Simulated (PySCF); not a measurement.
Method used: core-valence-separated Tamm–Dancoff BHandHLYP/aug-pcX-1 (pcseg-1 on H, def2-SVPD on Si) in PySCF, non-relativistic, gas phase, PBE0-D3(BJ)/def2-SVP geometry. No empirical shift is added; at this level the pattern usually sits a few eV under experiment.

Main lines of an unknown, eV (oscillator strength): C K: 284.1 (0.065), 284.3 (0.065), 286.3 (0.017), 286.5 (0.019), 287.1 (0.012); N K: 397.3 (0.062), 397.5 (0.061), 399.9 (0.030), 400.2 (0.010), 400.6 (0.026). Listed: the first five lines at most of each edge with a tenth or more of its strongest line's intensity; roots within 0.03 eV on the same or equivalent atoms are summed. Only the lowest roots were sought, and the top ones are left out.

Task: Which candidate gives them?
A. `C=CN1[SiH2]N[SiH2]1`
B. `C=C[SiH]1N[SiH2]N1`
C. `N#CC[SiH2][SiH2]N`
D. `C[Si@@H](C#N)N[SiH3]`

Result: C. 

- `N#CC[SiH2][SiH2]N`: C K: 284.1 (0.065), 284.3 (0.065), 286.3 (0.017), 286.5 (0.019), 287.1 (0.012); N K: 397.3 (0.062), 397.5 (0.061), 399.9 (0.030), 400.2 (0.010), 400.6 (0.026). First C line listed at 284.1 eV, hole on the nitrile carbon (1s→π*); first N line listed at 397.3 eV, hole on the nitrile nitrogen (1s→π*).
- `C=C[SiH]1N[SiH2]N1`: C K: 282.0 (0.052), 282.2 (0.064), 285.5 (0.016), 285.9 (0.008), 286.5 (0.020); N K: 399.4 (0.033), 399.6 (0.021), 399.8 (0.028), 400.4 (0.011), 400.4 (0.018). First C line listed at 282.0 eV, hole on the alkene CH carbon (1s→π*); first N line listed at 399.4 eV, hole on the nitrogen bridging silicon atoms.
- `C=CN1[SiH2]N[SiH2]1`: C K: 283.0 (0.051), 283.9 (0.070), 285.1 (0.009), 285.6 (0.022), 286.4 (0.015); N K: 399.2 (0.004), 399.7 (0.021), 399.8 (0.032), 399.9 (0.010), 400.0 (0.034). First C line listed at 283.0 eV, hole on the terminal =CH2 carbon (1s→π*); first N line listed at 399.2 eV, hole on the nitrogen bridging silicon atoms.
- `C[Si@@H](C#N)N[SiH3]`: C K: 282.9 (0.050), 283.0 (0.052), 285.7 (0.007), 286.0 (0.026), 286.1 (0.031); N K: 396.7 (0.062), 396.8 (0.062), 400.0 (0.025), 400.5 (0.031), 400.9 (0.011). First C line listed at 282.9 eV, hole on the cyano carbon (1s→π*); first N line listed at 396.7 eV, hole on the cyano nitrogen (1s→π*).

One conformer each; other structures than these candidates weren't tested.

Shape of the structure used: `[N:1]#[C:2][CH2:3][SiH2:4][SiH2:5][NH2:6]`: C2–C3–Si4–Si5 -59°, C3–Si4–Si5–N6 5°, H–N6–Si5–Si4 58°, H–N6–Si5–Si4 -162°.

Timing: 4 timed runs behind this (inputs of 14 atoms) took 16 to 33 s of wall time each, on one thread of various Arm Neoverse processors. The hosts were shared, so the times are rough.
